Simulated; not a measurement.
Born–Oppenheimer molecular dynamics of C₃H₈FNSSi (15 atoms, charge 0, multiplicity 1). It starts from a relaxed structure.

The calculation used an electronic-structure code, RKS PBE-D4/STO-3G.

```json
{"ensemble": "NVT, Langevin thermostat", "time step": "4 fs", "steps asked": "40", "set temperature": "400 K", "friction": "0.02 /fs", "seed": "499543"}
```

First frame:

```xyz
15
Properties=species:S:1:pos:R:3
N -2.591 0.650 -0.561
C -1.854 -0.147 0.532
F -1.709 0.568 1.745
C -0.462 -0.564 -0.033
C 0.692 -0.206 0.562
Si 2.394 -0.635 -0.073
S 3.442 1.080 -0.795
H -3.474 0.993 -0.055
H -2.025 1.561 -0.621
H -2.486 -1.070 0.706
H -0.502 -1.170 -0.958
H 0.588 0.404 1.480
H 3.201 -1.183 1.008
H 2.231 -1.646 -1.115
H 2.532 1.317 -1.792
```

(1) What does the run give?

(2) What happens to the structure?

(3) How do temperature and energy run in time?

## Answers

(1) The run went to its last step.

```
steps done                                               : 40
time covered                                             : 160 fs
mean temperature over the second half                    : 14335 K
spread of the potential energy over the second half      : 63.7 meV per atom
mean potential energy of the second half above the start : 3591.7 meV per atom
```

The temperature shot up to 300000 K, far beyond the bath's, so the integration failed: the time step of 4 fs is too long for the fastest motions that this run met, and the later frames carry no physical meaning.

(2) Parted: N1–C2 1.54 → 4.82 Å, N1–H8 1.07 → 109.28 Å, N1–H9 1.07 → 12.73 Å, C2–C4 1.56 → 2.72 Å, C2–H10 1.13 → 20.07 Å, C4–H11 1.11 → 23.18 Å. Joined: C2–C5 2.55 → 1.42 Å. It ends as C3F + H + H + H + H + H + H + H + HSSi + N. Pairs count as bonded within 1.25 times the sum of covalent radii (0.12 Å more for H–H). Another seed would give other details.

(3) 
| time (fs) | T (K) | potential energy less start (eV) |
| --- | --- | --- |
| 0.0 | 373 | 0.000 |
| 8.0 | 33729 | 15.294 |
| 16.0 | 109844 | 25.855 |
| 24.0 | 104266 | 41.788 |
| 32.0 | 295669 | 47.389 |
| 40.0 | 219436 | 43.511 |
| 48.0 | 167828 | 48.819 |
| 56.0 | 120305 | 53.110 |
| 64.0 | 85431 | 55.146 |
| 72.0 | 61405 | 55.516 |
| 80.0 | 44943 | 54.155 |
| 88.0 | 31684 | 54.870 |
| 96.0 | 23460 | 55.270 |
| 104.0 | 17242 | 54.969 |
| 112.0 | 13099 | 54.398 |
| 120.0 | 9676 | 54.098 |
| 128.0 | 7301 | 53.650 |
| 136.0 | 5386 | 53.620 |
| 144.0 | 3915 | 52.989 |
| 152.0 | 2945 | 52.540 |
| 160.0 | 2534 | 52.044 |

Run time: 12 min on 1 thread of Intel(R) Xeon(R) 6975P-C (Granite Rapids), on a shared host, peak memory 0.12 GiB.
